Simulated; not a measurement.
Results of a calculation; reference values are marked as such.
Species: Rg. Configuration: [Rn] 5f14 6d10 7s1 (a chosen configuration; the ground configuration is not known).

Level of theory: Dirac Kohn-Sham, XLYP, spin-unpolarised, spherical densities, finite nucleus; Fermi nuclear charge, rms radius 6.05 fm (estimated from 0.836 A^(1/3) + 0.57 fm) (a radial shooting solver on a logarithmic mesh with Libxc functionals).

Energy parts (eV):
| part | energy |
|---|---|
| total | -1257197.40 |
| kinetic | 1776016.58 |
| electron-nucleus | -3464618.47 |
| Hartree | 450293.04 |
| exchange-correlation | -18888.55 |

Orbitals (lengths in bohr, moments of r in powers of bohr):
| orbital | occ. | eigenvalue (eV) | <r^4> | <1/r> | <r> |
|---|---|---|---|---|---|
| 1s1/2 | 2 | -186735.0 | 6.625e-08 | 181.6 | 0.009997 |
| 2s1/2 | 2 | -37760.03 | 7.991e-06 | 48.51 | 0.04099 |
| 2p1/2 | 2 | -36800.46 | 4.172e-06 | 49.16 | 0.03186 |
| 2p3/2 | 4 | -26498.45 | 0.00001222 | 28.44 | 0.04508 |
| 3s1/2 | 2 | -10080.69 | 0.0002877 | 17.03 | 0.1085 |
| 3p1/2 | 2 | -9605.354 | 0.0002319 | 17.09 | 0.1003 |
| 3p3/2 | 4 | -7120.961 | 0.0005027 | 11.58 | 0.1239 |
| 3d3/2 | 4 | -6368.067 | 0.0003029 | 11.48 | 0.1056 |
| 3d5/2 | 6 | -5938.489 | 0.0003688 | 10.64 | 0.1120 |
| 4s1/2 | 2 | -2855.490 | 0.005420 | 7.246 | 0.2330 |
| 4p1/2 | 2 | -2622.331 | 0.005219 | 7.177 | 0.2284 |
| 4p3/2 | 4 | -1917.639 | 0.01016 | 5.302 | 0.2715 |
| 4d3/2 | 4 | -1552.762 | 0.009654 | 5.135 | 0.2630 |
| 4d5/2 | 6 | -1437.800 | 0.01134 | 4.836 | 0.2745 |
| 4f5/2 | 6 | -958.6145 | 0.009366 | 4.622 | 0.2540 |
| 4f7/2 | 8 | -924.9378 | 0.01009 | 4.511 | 0.2593 |
| 5s1/2 | 2 | -726.9742 | 0.07941 | 3.342 | 0.4621 |
| 5p1/2 | 2 | -623.1696 | 0.08689 | 3.242 | 0.4698 |
| 5p3/2 | 4 | -423.1718 | 0.1687 | 2.514 | 0.5552 |
| 5d3/2 | 4 | -271.4794 | 0.2264 | 2.309 | 0.5888 |
| 5d5/2 | 6 | -243.0120 | 0.2691 | 2.186 | 0.6147 |
| 5f5/2 | 6 | -65.3610 | 0.6324 | 1.801 | 0.7234 |
| 5f7/2 | 8 | -59.5359 | 0.7028 | 1.753 | 0.7413 |
| 6s1/2 | 2 | -124.7067 | 1.451 | 1.470 | 0.9543 |
| 6p1/2 | 2 | -88.0489 | 1.980 | 1.356 | 1.023 |
| 6p3/2 | 4 | -48.0753 | 4.796 | 1.037 | 1.266 |
| 6d3/2 | 4 | -8.0772 | 25.46 | 0.7428 | 1.765 |
| 6d5/2 | 6 | -5.3571 | 42.51 | 0.6724 | 1.954 |
| 7s1/2 | 1 | -8.3459 | 96.28 | 0.4950 | 2.595 |

The highest occupied level is 6d5/2 at -5.357 eV. The electron density at the nucleus is 3.2e+07 e/bohr^3.

Time and hardware: the run behind this took 0.28 s on one thread (processor not recorded).
